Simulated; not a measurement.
`OB([SiH3])C(F)Cl` + `BO` → `BO[SiH3]` + `OBC(F)Cl`  (cleavage of the Si–B bond)

Calculated with an electronic-structure code (gas phase, PBE0-D4/def2-TZVP geometries, no zero-point term in ΔE). CBS: MP2 limit from def2 TZ/QZ plus the TZ coupled-cluster correction, frozen cores. This one scheme is used for every species. Functionals use def2-TZVPP. One conformer a species, not always the lowest.

CCSD(T)/CBS gives -26.7 kcal/mol.

Problem. Another level gave -23.5 kcal/mol. Which?
A. PBE-D4/def2-TZVPP
B. r2SCAN/def2-TZVPP
C. B2PLYP/def2-TZVPP
D. PBE0/def2-TZVPP

Solution. D. PBE0 -23.5, PBE-D4 -20.7, r2SCAN -25.3, B2PLYP -28.0 kcal/mol.

Largest T1 diagnostic among the species: 0.014.

In def2-TZVPP, CCSD(T) changes the Hartree–Fock value by +7.1 kcal/mol (the triples alone add +1.0 kcal/mol) and MP2 changes it by +5.4 kcal/mol. The D4 term adds +1.2 kcal/mol with B3LYP and +0.7 kcal/mol with PBE0; it sums over pairs of atoms, weighted by their polarisabilities, and B3LYP, whose exchange is more repulsive, gets the larger term. From PBE to PBE0 (25 % exact exchange), in def2-TZVPP and without D4, ΔE moves by −2.1 kcal/mol.

B3LYP here is the variant with VWN-RPA as its local correlation; programs differ in this.

CCSD(T)/CBS has its own doubt, a few kJ/mol and more with outer-core shells, so smaller differences from it don't rank the levels.

Wall-clock times of runs on species here (5 to 11 atoms): PBE-D4/def2-TZVPP single point (4 runs), 0.75 to 3 s each; CCSD(T)/def2-TZVPP single point (4 runs), 2.5 s to 4.5 min each. They ran on 2 to 4 threads of Arm Neoverse V1 or Arm Neoverse V2 (where recorded). Some hosts were shared, so the times are rough. The program was a development build.
